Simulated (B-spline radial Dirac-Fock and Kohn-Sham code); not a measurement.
**Scattering functions of Np³⁸⁺**

System: neptunium as Np³⁸⁺ in the configuration [Kr] 4d10 4f9.

Level of theory: relativistic Hartree-Fock (Dirac-Fock) wave functions, averaged over the configuration; a B-spline atomic structure program. f₀ is the Fourier transform of the spherical electron density, S the Waller-Hartree incoherent function, and s = sin θ/λ.

| s (Å⁻¹) | f₀ | S |
| --- | --- | --- |
| 0 | 55.000 | 0.000 |
| 0.05 | 54.933 | 0.049 |
| 0.1 | 54.731 | 0.194 |
| 0.15 | 54.398 | 0.433 |
| 0.2 | 53.936 | 0.763 |
| 0.25 | 53.352 | 1.180 |
| 0.3 | 52.649 | 1.676 |
| 0.35 | 51.837 | 2.245 |
| 0.4 | 50.923 | 2.880 |
| 0.45 | 49.917 | 3.573 |
| 0.5 | 48.828 | 4.315 |
| 0.6 | 46.442 | 5.914 |
| 0.7 | 43.852 | 7.614 |
| 0.8 | 41.143 | 9.358 |
| 0.9 | 38.397 | 11.100 |
| 1 | 35.686 | 12.806 |
| 1.1 | 33.071 | 14.455 |
| 1.2 | 30.602 | 16.035 |
| 1.4 | 26.225 | 18.978 |
| 1.6 | 22.688 | 21.654 |
| 1.8 | 19.960 | 24.110 |
| 2 | 17.912 | 26.380 |
| 2.5 | 14.680 | 31.325 |
| 3 | 12.555 | 35.238 |
| 3.5 | 10.665 | 38.243 |
| 4 | 8.949 | 40.578 |
| 5 | 6.477 | 44.013 |
| 6 | 5.212 | 46.451 |

f₀ starts at the number of electrons, 55, and has fallen to half at s ≈ 1.34 Å⁻¹. The sum of ⟨r²⟩ over the electrons is 3.660 bohr².

Values without a named source are computed, but for edge energies of neutral atoms, which are taken from tables.
